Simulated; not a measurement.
C6H16FeN6S2, that is cis-[Fe(NCS)2(en)2]+ with one electron more. Total charge 0; quintet. Geometry r2SCAN-D4/def2-SVP, that of the charge +1 sextet; atoms count from 1.

Cartesian coordinates in Å:
```
Fe 0.099 -0.602 0.065
N -1.153 -1.931 0.651
C -1.918 -2.806 0.967
S -2.932 -3.948 1.389
N 1.724 -1.561 -0.277
C 2.733 -2.201 -0.430
S 4.064 -3.034 -0.640
N -1.521 0.906 0.669
C -1.508 0.963 2.147
C -0.076 1.111 2.629
N 0.723 -0.006 2.095
H -1.470 1.854 0.287
H -2.413 0.521 0.352
H -2.134 1.780 2.544
H -1.929 0.014 2.518
H 0.357 2.054 2.251
H -0.047 1.164 3.731
H 0.536 -0.865 2.622
H 1.726 0.164 2.191
N -0.613 -0.665 -2.023
C -0.188 0.510 -2.803
C 1.201 0.922 -2.349
N 1.181 1.180 -0.893
H -0.148 -1.511 -2.367
H -1.615 -0.844 -2.119
H -0.195 0.323 -3.891
H -0.908 1.326 -2.613
H 1.911 0.099 -2.530
H 1.552 1.794 -2.928
H 0.822 2.121 -0.714
H 2.138 1.169 -0.533
```

Single mean-field runs in def2-TZVP are fitted with def2-universal-jkfit.

**Question.** Estimate the Mulliken populations of the heavy atoms from the PBE0/def2-TZVP orbitals of the program.

**Answer.** 
```json
{"atom": "Fe1", "charge (e)": "0.43", "spin (α − β)": "3.78", "d electrons": "6.48"}
{"atom": "N2", "charge (e)": "-0.24", "spin (α − β)": "-0.01", "d electrons": "–"}
{"atom": "C3", "charge (e)": "0.03", "spin (α − β)": "0.03", "d electrons": "–"}
{"atom": "S4", "charge (e)": "-0.31", "spin (α − β)": "0.05", "d electrons": "–"}
{"atom": "N5", "charge (e)": "-0.24", "spin (α − β)": "-0.01", "d electrons": "–"}
{"atom": "C6", "charge (e)": "0.03", "spin (α − β)": "0.03", "d electrons": "–"}
{"atom": "S7", "charge (e)": "-0.31", "spin (α − β)": "0.05", "d electrons": "–"}
{"atom": "N8", "charge (e)": "-0.48", "spin (α − β)": "0.01", "d electrons": "–"}
{"atom": "C9", "charge (e)": "-0.15", "spin (α − β)": "0.01", "d electrons": "–"}
{"atom": "C10", "charge (e)": "-0.15", "spin (α − β)": "0.00", "d electrons": "–"}
{"atom": "N11", "charge (e)": "-0.45", "spin (α − β)": "0.02", "d electrons": "–"}
{"atom": "N20", "charge (e)": "-0.45", "spin (α − β)": "0.02", "d electrons": "–"}
{"atom": "C21", "charge (e)": "-0.15", "spin (α − β)": "0.00", "d electrons": "–"}
{"atom": "C22", "charge (e)": "-0.15", "spin (α − β)": "0.01", "d electrons": "–"}
{"atom": "N23", "charge (e)": "-0.48", "spin (α − β)": "0.01", "d electrons": "–"}
```
Mulliken values depend strongly on the basis.

**Question.** Where does the spin sit?

**Answer.** Summed by element: Fe 3.78, N 0.04, C 0.07, S 0.10, H 0.01, of 4 unpaired in all. Largest on single atoms: Fe1 3.78, S7 0.05, S4 0.05.

**Question.** And the Mayer bond orders between heavy atoms (over 0.3)?

**Answer.** Fe1–N2 0.69 (1.92 Å); Fe1–N5 0.69 (1.92 Å); N2–C3 2.21 (1.20 Å); C3–S4 1.96 (1.58 Å); N5–C6 2.21 (1.20 Å); C6–S7 1.96 (1.58 Å); N8–C9 0.96 (1.48 Å); C9–C10 1.02 (1.52 Å); C10–N11 0.99 (1.47 Å); N20–C21 0.99 (1.47 Å); C21–C22 1.02 (1.52 Å); C22–N23 0.96 (1.48 Å).
